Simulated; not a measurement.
A set of 12 reactions (group exchange), with CCSD(T)/CBS values in kJ/mol:

```csv
reaction,ΔE
`OCOB[SeH]` + SiH₄ → `OCOB[SiH3]` + H₂Se,88.4
`[F][GeH2][Br]` + `O[SiH3]` → `O[SiH2][GeH2][F]` + HBr,74.6
`CCC(=O)CC(C)=O` + `CCC` → `CC(=O)CC(=O)C(C)C` + `CC`,-2.8
`[NH2][Zn][O]CF` + `[F][AlH2]` → `[NH2][Zn][AlH][F]` + `OCF`,17.4
`[O]=[W](=[O])([OH])[OH]` + CH₄ → `[CH3][W](=[O])(=[O])[OH]` + H₂O,101.3
`O[SiH](O)[SiH3]` + `C[SiH2]O` → `O[SiH2]C[SiH](O)O` + SiH₄,-37.0
`N[CH2][GeH3]` + `[Cl][GeH2][Cl]` → `[Cl][GeH]([Cl])[GeH3]` + CH₃NH₂,-58.7
`[CH3][AlH][O][SiH3]` + `O[SiH2][TeH]` → `O[SiH]([SiH3])[TeH]` + `[CH3][AlH][OH]`,103.7
`[F][Ti]([F])([SH])[Cl]` + `OCCCS` → `[F][Ti]([F])([SH])[SH]` + `OCCCCl`,60.8
`[CH3][Al]([OH])[CH2]F` + `N=O` → `[OH][AlH][CH2]F` + `CN=O`,30.4
`BC(C)CO` + `CC[SiH3]` → `BC[SiH3]` + `CC(C)CO`,-35.6
`NC(O)(F)F` + `BC` → `BCC(N)(F)F` + H₂O,4.8
```

Computed with an electronic-structure code on PBE0-D4/def2-TZVP structures; ΔE is electronic, products minus reactants. CCSD(T)/CBS adds triple-zeta CCSD(T) − MP2 to the extrapolated MP2 energy (def2 sets, frozen cores). This one scheme is used for every species. Functionals use def2-TZVPP. B3LYP here is the variant with VWN-RPA as its local correlation; programs differ in this. def2 core potentials past Kr. For Br, Ge, Se, Te, Ti, W outer-core shells are correlated without core-valence functions, which leaves a few kJ/mol of doubt a bond. Scalar relativity is left out up to krypton. Each species was taken in one conformer, which may not be the lowest. Close contacts that the SMILES don't draw, and that count in the energies: O···B 1.76 Å in `BC(C)CO`.

Question: Give the mean, mean absolute and largest difference (level minus CCSD(T)/CBS, kJ/mol) for: r2SCAN-D4, PBE0-D4, B3LYP-D4, ωB97X-V, ωB97M-V, PBE, r2SCAN, PBE0, HF/def2-TZVPP, MP2/def2-TZVPP, SCS-MP2/def2-TZVPP, MP2/def2-QZVPP, SCS-MP2/def2-QZVPP, CCSD/CBS(def2). (Estimate.)

Answer: The calculation gave: 
```json
{"level": "r2SCAN-D4", "mean": "1.6", "mean absolute": "5.6", "largest": "17.2"}
{"level": "PBE0-D4", "mean": "-1.5", "mean absolute": "7.7", "largest": "-18.2"}
{"level": "B3LYP-D4", "mean": "0.2", "mean absolute": "4.9", "largest": "14.0"}
{"level": "ωB97X-V", "mean": "2.1", "mean absolute": "4.5", "largest": "13.2"}
{"level": "ωB97M-V", "mean": "1.5", "mean absolute": "4.2", "largest": "12.0"}
{"level": "PBE", "mean": "-1.3", "mean absolute": "11.9", "largest": "-24.5"}
{"level": "r2SCAN", "mean": "2.1", "mean absolute": "6.0", "largest": "17.8"}
{"level": "PBE0", "mean": "0.0", "mean absolute": "8.6", "largest": "-19.9"}
{"level": "HF/def2-TZVPP", "mean": "8.6", "mean absolute": "14.4", "largest": "38.4"}
{"level": "MP2/def2-TZVPP", "mean": "3.3", "mean absolute": "5.0", "largest": "10.0"}
{"level": "SCS-MP2/def2-TZVPP", "mean": "4.5", "mean absolute": "5.6", "largest": "14.6"}
{"level": "MP2/def2-QZVPP", "mean": "2.5", "mean absolute": "4.0", "largest": "9.2"}
{"level": "SCS-MP2/def2-QZVPP", "mean": "3.8", "mean absolute": "4.6", "largest": "14.1"}
{"level": "CCSD/CBS(def2)", "mean": "0.8", "mean absolute": "1.6", "largest": "5.6"}
```

The largest T1 diagnostic in the set is 0.026, for `[F][Ti]([F])([SH])[SH]` (customary mark 0.02).

CCSD(T)/CBS is a level of theory with its own doubt, and the functionals carry their triple-zeta basis error, so these figures describe this set and don't rank the functionals.

Wall times of runs on species here (2 to 21 atoms): PBE0-D4/def2-TZVPP single point (46 runs), 0.2 to 7.5 s each on 2 to 4 threads, plus one NVIDIA H100 GPU for 3 of the runs; r2SCAN-D4/def2-TZVPP single point (46 runs), 0.45 to 9 s each on 2 to 4 threads, plus one NVIDIA H100 GPU for 3 of the runs; CCSD(T)/def2-QZVPP single point (12 runs), 1.4 s to 4.8 min each on 2 to 4 threads, plus one NVIDIA H100 GPU for 3 of the runs; wB97M-V/def2-TZVPP single point (46 runs), 0.55 to 20 s each on 2 to 4 threads, plus one NVIDIA H100 GPU for 3 of the runs; PBE0-D4/def2-TZVP relaxation (46 runs), 0.8 s to 2 min each on 2 to 4 threads, plus one NVIDIA H100 GPU for 5 of the runs; PBE0-D4/def2-TZVP vibrational analysis (35 runs), 0.8 s to 3.6 min each on 2 to 4 threads, plus one NVIDIA H100 GPU for 2 of the runs. They ran on various AMD EPYC, Arm Neoverse and Intel Xeon processors (where recorded). Some hosts and some GPUs were shared, and the program was a development build.
